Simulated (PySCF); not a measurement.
In(Cl)2(OH)(NH3) (Cl2H4InNO), SMILES N.[OH][In]([Cl])[Cl] (of its parts, which are bonded in the computed structure), neutral, multiplicity 1.

Geometry: B3LYP-D3(BJ)/def2-SVP. The structure was generated by enumeration; whether it is a known compound was not checked. The def2 effective core potentials stand for the cores of In; spin–orbit coupling is left out. The values are those of a single conformer.

Two levels are set side by side: PBE/def2-TZVP (PySCF) and HF/def2-TZVP (PySCF). Same geometry, gas phase. Differences are taken from unrounded values.

```tsv
quantity	HF
orbital gap (eV)	13.39
highest occupied level (eV)	-11.80
lowest empty level (eV)	1.59
dipole moment (D)	4.63
mean polarisability (bohr³)	64.4
```

Task: What does PBE give, and how far is it from HF? (An estimate is asked for; the answer gives what the named calculation found.)

Result: 
```json
[
 {"quantity": "orbital gap (eV)", "PBE": "4.11", "PBE minus HF": "-9.28"},
 {"quantity": "highest occupied level (eV)", "PBE": "-6.65", "PBE minus HF": "5.15"},
 {"quantity": "lowest empty level (eV)", "PBE": "-2.54", "PBE minus HF": "-4.13"},
 {"quantity": "dipole moment (D)", "PBE": "4.73", "PBE minus HF": "0.11"},
 {"quantity": "mean polarisability (bohr³)", "PBE": "77.0", "PBE minus HF": "12.6"}
]
```

Without exact exchange PBE keeps part of each electron's self-repulsion, which lifts occupied levels and narrows the gap. Loosely held outer electrons make PBE densities more polarisable. Differences between two approximate levels are no errors against the true value.

Rough cost on one machine, each run with all the roots and properties that it gave: HF against PBE about 1/2.
